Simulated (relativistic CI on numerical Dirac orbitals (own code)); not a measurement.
## Line list: Electric-dipole lines, Cf52+

Method of calculation: Dirac-Coulomb-Breit CI, KLI orbitals optimised for each configuration, model QED (radiative potential, 1s self-energy scaled to tabulated hydrogen-like ionisation energies), unscaled Slater integrals (own radial code, finite nucleus).

CI space (outside the closed core [Ar] 3d10): 4s²4p⁶4d¹⁰, 4s²4p⁶4d⁹4f, 4s²4p⁵4d¹⁰4f, 4s4p⁶4d¹⁰4f, 4s²4p⁶4d⁹5s, 4s²4p⁶4d⁹5p, 4s²4p⁶4d⁹5d, 4s²4p⁵4d¹⁰5s, 4s²4p⁶4d⁹5f, 4s²4p⁵4d¹⁰5p, 4s²4p⁶4d⁹5g, 4s²4p⁶4d⁹6s, 4s²4p⁵4d¹⁰5d, 4s4p⁶4d¹⁰5s, 4s²4p⁶4d⁹6p, 4s²4p⁵4d¹⁰5f, 4s²4p⁶4d⁹6d, 4p⁶4d¹⁰4f², 4p⁶4d⁹4f³, 4p⁵4d¹⁰4f³, 4p⁶4d⁹4f²5s, 4p⁶4d⁹4f²5p, 4p⁶4d⁹4f²5d. Double excitations out of closed p, d and f shells are left out; levels of such configurations are missing from the list, as are those of other unlisted configurations, and high levels can miss mixing partners. These lack a partner that the ground configuration has and come out too high: 4s²4p⁵4d¹⁰5s, 4s²4p⁶4d⁹5f, 4s²4p⁵4d¹⁰5p, 4s²4p⁶4d⁹5g, 4s²4p⁶4d⁹6s.

```csv
λ vac (nm),Lower,Upper,A (s⁻¹),log gf,S velocity/length
0.80636,4s²4p⁶4d¹⁰ ¹S0 [1],4s²4p⁶4d⁹5f ¹P°1 [94],6.13e+13,0.25,0.94
0.84263,4s²4p⁶4d¹⁰ ¹S0 [1],4s²4p⁶4d⁹5f ¹P°1 [84],8.62e+13,0.44,0.94
0.96745,4s²4p⁶4d⁹4f ³P°1 [3],4s²4p⁶4d⁹5g ³D2 [101],2.88e+13,0.31,0.94
0.96856,4s²4p⁶4d⁹4f ³F°2 [15],4s²4p⁶4d⁹5g ³G3 [121],3.13e+13,0.49,0.96
0.96896,4s²4p⁶4d⁹4f ³H°4 [14],4s²4p⁶4d⁹5g ³I5 [118],5.67e+13,0.94,0.97
0.96977,4s²4p⁶4d⁹4f ³D°2 [5],4s²4p⁶4d⁹5g ³F3 [104],2.71e+13,0.43,0.96
0.97001,4s²4p⁶4d⁹4f ³P°1 [3],4s²4p⁶4d⁹5g ³D1 [100],2.97e+13,0.10,0.93
0.97041,4s²4p⁶4d⁹4f ³H°5 [4],4s²4p⁶4d⁹5g ³I6 [102],5.65e+13,1.02,0.97
0.97144,4s²4p⁶4d⁹4f ³F°3 [6],4s²4p⁶4d⁹5g ³G4 [105],3.81e+13,0.69,0.96
0.97171,4s²4p⁶4d⁹4f ³G°4 [7],4s²4p⁶4d⁹5g ³H5 [107],4.78e+13,0.87,0.97
0.97257,4s²4p⁶4d⁹4f ³D°2 [5],4s²4p⁶4d⁹5g ³D2 [101],2.35e+13,0.22,0.94
0.97283,4s²4p⁶4d⁹4f ³G°3 [16],4s²4p⁶4d⁹5g ³H4 [122],4.60e+13,0.77,0.97
0.97294,4s²4p⁶4d⁹4f ³F°3 [6],4s²4p⁶4d⁹5g ³F3 [104],1.67e+13,0.22,0.95
0.98336,4s²4p⁶4d⁹4f ¹D°2 [9],4s²4p⁶4d⁹5g ¹F3 [106],3.76e+13,0.58,0.95
0.98341,4s²4p⁶4d⁹4f ³D°2 [17],4s²4p⁶4d⁹5g ³D3 [119],3.51e+13,0.55,0.94
0.98427,4s²4p⁶4d⁹4f ³H°6 [8],4s²4p⁶4d⁹5g ³I7 [103],5.78e+13,1.10,0.97
0.98500,4s²4p⁶4d⁹4f ³H°5 [18],4s²4p⁶4d⁹5g ³I6 [120],5.75e+13,1.04,0.97
0.98582,4s²4p⁶4d⁹4f ³F°3 [19],4s²4p⁶4d⁹5g ³F4 [123],4.47e+13,0.77,0.96
0.98609,4s²4p⁶4d⁹4f ³F°4 [10],4s²4p⁶4d⁹5g ³G5 [108],4.84e+13,0.89,0.96
0.98642,4s²4p⁶4d⁹4f ³G°4 [20],4s²4p⁶4d⁹5g ³H5 [126],5.30e+13,0.93,0.97
0.98740,4s²4p⁶4d⁹4f ³G°5 [11],4s²4p⁶4d⁹5g ³H6 [109],5.16e+13,0.99,0.97
0.98783,4s²4p⁶4d⁹4f ³D°3 [12],4s²4p⁶4d⁹5g ¹G4 [110],4.44e+13,0.77,0.97
0.99367,4s²4p⁶4d⁹4f ³D°1 [13],4s²4p⁶4d⁹5g ¹D2 [111],3.59e+13,0.42,0.98
1.8012,4s²4p⁶4d⁹4f ³H°5 [18],4s²4p⁵4d¹⁰4f ³G4 [41],1.05e+13,0.66,0.93
1.8031,4s²4p⁶4d⁹4f ³H°4 [14],4s²4p⁵4d¹⁰4f ³G3 [38],1.10e+13,0.57,0.93
2.7870,4s²4p⁶4d¹⁰ ¹S0 [1],4s²4p⁶4d⁹4f ¹P°1 [21],1.05e+13,0.56,0.70
3.3578,4s²4p⁶4d⁹4f ³H°5 [4],4s²4p⁵4d¹⁰4f ³G4 [23],2.22e+12,0.53,0.87
3.3609,4s²4p⁶4d⁹4f ³H°6 [8],4s²4p⁵4d¹⁰4f ³G5 [26],2.15e+12,0.60,0.88
3.3650,4s²4p⁶4d⁹4f ³G°5 [11],4s²4p⁵4d¹⁰4f ³F4 [28],1.61e+12,0.39,0.87
3.3728,4s²4p⁶4d⁹4f ³G°4 [7],4s²4p⁵4d¹⁰4f ³F3 [25],1.76e+12,0.32,0.87
```

Terms are leading LS components. Brackets give the number of a level in order of energy, since labels repeat. The list gives strong lines, with weight on those to low levels, among the lowest 400 of 2658 levels, so that lines to higher ones, which can be the strongest, are missing. Levels whose partners in the same complex of configurations lie outside the list can be far off, and so can their lines. Rates are taken at the computed energies, electric ones in the length gauge. A velocity-to-length ratio far from 1 marks an uncertain rate.

At this charge energies of transitions that change n are usually good to better than 1 %, and those within a shell (Δn = 0) to a few per cent.

LS names give the leading component of a level, which can be under half, so a name can repeat, a term be missing and a line seem to break the LS rules.

Timing: the calculation behind this needed 4.3 s (wall time) on one thread of Intel Xeon Platinum 8375C (Ice Lake). The host was shared, so the time is rough.
